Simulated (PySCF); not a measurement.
Several orderings of computed values.

All species are isolated and taken at one optimised geometry, non-relativistic unless stated; the electronic structure was computed with PySCF and density fitting.

Dipoles, sizes and rotational constants follow the conformer. The torsions of the flexible species, by atom-mapped SMILES:
- `[N:1]#[C:2][SiH2:3][SiH2:4][CH:5]([Cl:6])[Cl:7]`: C2–Si3–Si4–C5 -94°, Si3–Si4–C5–Cl6 -62°
- `[CH3:1][NH:2][C:3]([CH3:4])([CH3:5])[CH3:6]`: C1–N2–C3–C4 -62°
- `[O:1]=[CH:2][c:3]1[cH:4][cH:5][n:6][n:7][n:8]1`: O1–C2–C3–C4 0°
- `[CH2:1]=[CH:2][O:3][C@@H:4]([F:5])[C:6]([F:7])=[C:8]([F:9])[F:10]`: C1–C2–O3–C4 5°, C2–O3–C4–F5 167°, O3–C4–C6–F7 135°

Question: Rank by static isotropic polarisability, highest first (CAM-B3LYP/def2-SVPD at GFN2-xTB geometries).
A. `Fc1ccccc1F`
B. `[C-]#[N+]C#C`
C. `C#CC#N`
D. `N#C[SiH2][SiH2]C(Cl)Cl`
E. `CNC(C)(C)C`
F. `C1=CC2C=CC1C=C2`

Answer: D (107.0 au), F (77.9 au), E (70.9 au), A (67.0 au), B (40.7 au), C (38.5 au).

By how much do the two ends of that ranking differ?

By 68.5 au, between `N#C[SiH2][SiH2]C(Cl)Cl` and `C#CC#N`.

Question: Rank by lowest triplet excitation (Tamm–Dancoff), highest first (TDA CAM-B3LYP/def2-SVPD at GFN2-xTB geometries).
A. `C#CC#N`
B. `[C-]#[N+]C#C`
C. `FC1=CC=CC=C1F`
D. `C1=CC2C=CC1C=C2`
E. `N#C[SiH2][SiH2]C(Cl)Cl`
F. `O=CC1=NN=NC=C1`

Answer: E (5.84 eV), B (4.43 eV), A (4.27 eV), C (4.16 eV), D (3.60 eV), F (2.52 eV).

Give the two extremes of that set in kJ/mol.

`O=Cc1ccnnn1`: 243 kJ/mol; `N#C[SiH2][SiH2]C(Cl)Cl`: 563 kJ/mol.

Question: Rank by dipole moment, highest first (CAM-B3LYP/def2-SVPD at GFN2-xTB geometries).
A. `C1C2C=CC(C=C2)C=1`
B. `C#CC#N`
C. `CNC(C)(C)C`
D. `C=CO[C@@H](F)C(F)=C(F)F`
E. `Fc1ccccc1F`
F. `N#C[SiH2][SiH2]C(Cl)Cl`

Answer: F (4.28 D), B (3.90 D), E (2.83 D), D (2.09 D), C (0.91 D), A (0.00 D).

Question: Rank by lowest singlet excitation, lowest first (TDDFT CAM-B3LYP/def2-SVPD at GFN2-xTB geometries).
A. `Fc1ccccc1F`
B. `C#CC#N`
C. `CNC(C)(C)C`
D. `C=CO[C@@H](F)C(F)=C(F)F`
E. `O=Cc1ccnnn1`

Answer: E (3.18 eV), B (5.27 eV), A (5.48 eV), C (5.95 eV), D (6.61 eV).

Give the two extremes of that set as wavelengths.

`O=Cc1ccnnn1`: 390 nm; `C=CO[C@@H](F)C(F)=C(F)F`: 188 nm.

Question: Rank by electronic spatial extent ⟨r²⟩ about the centre of nuclear charge, lowest first (CAM-B3LYP/def2-SVPD at GFN2-xTB geometries).
A. `C=CO[C@@H](F)C(F)=C(F)F`
B. `[C-]#[N+]C#C`
C. `CNC(C)(C)C`
D. `Fc1ccccc1F`
E. `n1nnccc1C=O`
F. `C#CC#N`
G. `N#C[SiH2][SiH2]C(Cl)Cl`

Answer: B (244 bohr²), F (260 bohr²), C (665 bohr²), D (821 bohr²), E (848 bohr²), A (1359 bohr²), G (1781 bohr²).

Question: Rank by HOMO–LUMO gap, lowest first (CAM-B3LYP/def2-SVPD at GFN2-xTB geometries).
A. `C1=CC2C=CC1C=C2`
B. `CNC(C)(C)C`
C. `C#CC#N`
D. `N#C[SiH2][SiH2]C(Cl)Cl`
E. `O=CC1=NN=NC=C1`

Answer: E (6.83 eV), A (8.32 eV), B (8.96 eV), D (9.63 eV), C (9.91 eV).

By how much do the two ends of that ranking differ?

By 3.08 eV, between `C#CC#N` and `O=Cc1ccnnn1`.

Timing: 8 timed runs behind this (TDDFT CAM-B3LYP/def2-SVPD; inputs of 5 to 19 atoms) took 3.4 s to 2.4 min of wall time each (median 43 s), on one thread of Arm Neoverse V1 or Intel Xeon at 2.5 GHz (where recorded). Some hosts were shared with other jobs, which can slow a run.
